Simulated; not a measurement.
The numbers below are computed, except where a source is named.
Species: Mn XXIII. Configuration: [He] 2s1 (the NIST ground configuration).

Level of theory: Dirac Kohn-Sham, LDA (Slater exchange, Perdew-Wang correlation), spin-unpolarised, spherical densities, finite nucleus; Fermi nuclear charge, rms radius 3.7057 fm (a radial shooting solver on a logarithmic mesh with Libxc functionals).

Energy parts (eV):
total: -18542.286
kinetic: 18853.935
electron-nucleus: -38141.731
Hartree: 1169.721
exchange-correlation: -424.211

Orbitals (lengths in bohr, moments of r in powers of bohr; <r^-3> diverges for s and p1/2; r(max) is where P^2 peaks):
orbital	occ.	eigenvalue (eV)	<r^-3>	r(max)	<r>
1s1/2	2	-7839.800	-	0.03982	0.06050
2s1/2	1	-1832.018	-	0.2167	0.2501
2p1/2	0	-1786.873	-	0.1686	0.2119
2p3/2	0	-1772.419	549.8	0.1706	0.2142
3s1/2	0	-785.3126	-	0.5530	0.5743
3d3/2	0	-759.9590	30.24	0.3922	0.4589
3d5/2	0	-758.7185	29.72	0.3932	0.4600

The highest occupied level is 2s1/2 at -1832.0 eV. For comparison, the ionisation energy in NIST's Atomic Spectra Database is 1879.9 eV (theoretical). In exact Kohn-Sham theory the highest level is minus the ionisation energy, but local and semilocal functionals leave it too shallow, through self-interaction and a potential that decays too fast; potentials with the right tail come closer. The electron density at the nucleus is 1.266e+04 e/bohr^3.

Beside tabulated values, note that spin-unpolarised runs miss the spin-polarisation part of the exchange energy of open shells.

Timing: the run behind this took 0.03 s of wall time on one thread (processor not recorded).
